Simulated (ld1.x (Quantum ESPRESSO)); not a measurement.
## Pseudopotential generation for Ca (Z = 20): PAW, PBE, scalar-relativistic.

ld1.x (Quantum ESPRESSO) 7.5 was run on this input:

```
&input
   title='Ca', zed=20., rel=1, dft='PBE', iswitch=3,
   config='[Ar] 3d0 4s2 4p0',
   nld=3, rlderiv=3.05, eminld=-5.0, emaxld=5.0, deld=0.02
 /
 &inputp
   pseudotype=3, lpaw=.true., tm=.true., lloc=-1, rcloc=2.35,
   nlcc=.true., new_core_ps=.true.,
   which_augfun='PSQ', rmatch_augfun=1.40,
   file_pseudopw='Ca.UPF', file_wfcaegen='ae.wfc', file_wfcncgen='nc.wfc', file_beta='beta', file_chi='chi', file_wfcusgen='us.wfc'
 /
6
3S  1  0   2.00   0.00  1.60  1.75  0.0
4S  2  0   2.00   0.00  1.60  1.75  0.0
3P  2  1   6.00   0.00  1.75  2.05  0.0
4P  3  1   0.00   0.00  1.75  2.05  0.0
3D  3  2   0.00   0.00  2.05  2.80  0.0
3D  3  2   0.00   0.30  2.05  2.80  0.0
 &test
   configts(1)='3s2 3p6 3d0 4s2 4p0'
 /
```

Command:

```bash
ld1.x < Ca.in > Ca.out
```

Resulting log (shortened: banner, matrices, multipoles, cross overlaps and the repeated all-electron block are left out):

```
[... start of the log left out ...]
     s(3D/3D) =  1.000000  <r> =   2.3741  <r2> =    7.9611  r(max) =   1.2735
     s(4S/4S) =  1.000000  <r> =   4.0202  <r2> =   18.5504  r(max) =   3.4187
     s(4P/4P) =  1.000000  <r> =   5.4077  <r2> =   34.0718  r(max) =   4.3897

     ------------------------ End of All-electron run ------------------------

     --------------------- Generating PAW atomic setup --------------------

      Generating local potential from pseudized AE potential:
      Matching radius rcloc =   2.3500

      Local pseudo, rcloc= 2.350 Estimated cut-off energy=     4.48 Ry

      Computing core charge for nlcc:

       r > 0.61 : true rho core
      Core charge pseudized with two Bessel functions
      Integrated core pseudo-charge :   5.82
      Wfc-us  3S rcutus= 1.741  Estimated cut-off energy=    17.43 Ry
      Wfc-us  4S rcutus= 1.741  Estimated cut-off energy=    34.55 Ry
      Wfc-us  3P rcutus= 2.074  Estimated cut-off energy=    19.55 Ry
      Wfc-us  4P rcutus= 2.074  Estimated cut-off energy=    36.47 Ry
      Wfc-us  3D rcutus= 2.799  Estimated cut-off energy=    14.60 Ry
      Wfc-us  3D rcutus= 2.799  Estimated cut-off energy=    23.02 Ry

     Required augmentation: PSQ   radius:    1.400000

     Q pseudized with Bessel functions
     Expected ecutrho=     192.5284 due to l1=  2   l2=  2

 %%%%%%%%%%%%%%%%%%%%%%%%%%%%%%%%%%%%%%%%%%%%%%%%%%%%%%%%%%%%%%%%%%%%%%%%%%%%%%
     Error in routine new_paw_hamiltonian (1):
     negative rho
 %%%%%%%%%%%%%%%%%%%%%%%%%%%%%%%%%%%%%%%%%%%%%%%%%%%%%%%%%%%%%%%%%%%%%%%%%%%%%%

     stopping ...
```

The run stopped because the spherical valence density built from the smooth waves and the augmentation charge turned negative at some radius.

The run took about 0.16 s on one core of a shared server CPU.
